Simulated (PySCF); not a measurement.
Species: Cu(SMe2)F, C2H6CuFS (singlet state).
SMILES: `C[S](C)->[Cu][F]`

Method used: PBE0-D3(BJ)/def2-SVP geometry optimisation, gas phase (PySCF 2.14.0).

Take the most abundant isotopes and a rigid rotor. 

(1) What are A, B and C (GHz)?

(2) Classify the top.

(3) Is it planar, by Δ = Ic − Ia − Ib?

(4) Give the other two planar moments, Paa and Pbb, and the rms extents of the mass along the axes.

(5) Where do the levels up to J = 2 lie, in cm⁻¹?

(6) Which types of transition are allowed, and where do some lines up to J = 3 fall?

## Answers

(1) Ia = 85.24, Ib = 357.32, Ic = 401.95 u·Å²; 505379 MHz·u·Å²/I gives 5929, 1414 and 1257 MHz, that is A = 5.9288, B = 1.4144, C = 1.2573 GHz.

(2) A near-prolate asymmetric top: κ = (2 × 1414 − 5929 − 1257)/(5929 − 1257) = -0.93.

(3) Not planar: Δ = Ic − Ia − Ib = -40.61 u·Å². For a rigid frame Δ = −2 Σ m c², so Σ m c² = 20.30 u·Å² lies off the ab plane: 5.05 from hydrogen and 15.25 from heavier atoms. The atom farthest from that plane is 1.52 Å away.

(4) Paa = Σ m a² = (Ib + Ic − Ia)/2 = 337.01 and Pbb = Σ m b² = (Ia + Ic − Ib)/2 = 64.94 u·Å². With the mass M = 143.95 u, the rms extents √(P/M) along a, b and c are 1.53, 0.67, 0.38 Å.

(5) Above 0(0,0):
J = 1: 1(0,1) 0.0891, 1(1,1) 0.2397, 1(1,0) 0.2449
J = 2: 2(0,2) 0.2672, 2(1,2) 0.4127, 2(1,1) 0.4284, 2(2,1) 0.8802, 2(2,0) 0.8803
Those of J = 1 are B + C, A + C and A + B.

(6) The dipole components are |μa| = 7.72 D, |μb| = 0.00 D, |μc| = 0.46 D; the mirror of this Cs structure is the ac plane, so μb vanishes by symmetry (the 0.01 D computed is a residue) and there are no b-type lines. Intensities carry the squares of the components, which stand as 1.00 : 0.00 (a : c). Some lines, for components of 0.1 D or more:

```tsv
type	branch	J(Ka,Kc)	MHz	lower level (cm⁻¹)
a	Q	3(1,2) ← 3(1,3)	942	0.672
a	R	1(0,1) ← 0(0,0)	2672	0.000
c	Q	3(1,3) ← 3(0,3)	4139	0.534
c	Q	1(1,1) ← 1(0,1)	4514	0.089
a	R	2(0,2) ← 1(0,1)	5339	0.089
a	R	3(0,3) ← 2(0,2)	7999	0.267
a	R	3(2,2) ← 2(2,1)	8015	0.880
a	R	3(1,2) ← 2(1,1)	8248	0.428
c	R	3(1,2) ← 2(0,2)	13081	0.267
c	Q	3(2,2) ← 3(1,2)	13310	0.704
c	R	2(2,0) ← 1(1,0)	19048	0.245
c	R	3(2,2) ← 2(1,2)	22029	0.413
c	Q	3(3,1) ← 3(2,1)	22947	1.148
```

Whether it is a minimum is left open (no frequencies). Zero-point vibration and centrifugal distortion are left out. A rigid rotor knows nothing of internal rotation, which can split or shift real lines.

Time and hardware: a run of the PBE0-D3(BJ)/def2-SVP geometry optimisation behind this (11 atoms in its input) took 96 s of wall time on one thread of AMD EPYC, with a peak memory of 0.47 GiB. The host was shared with other jobs.
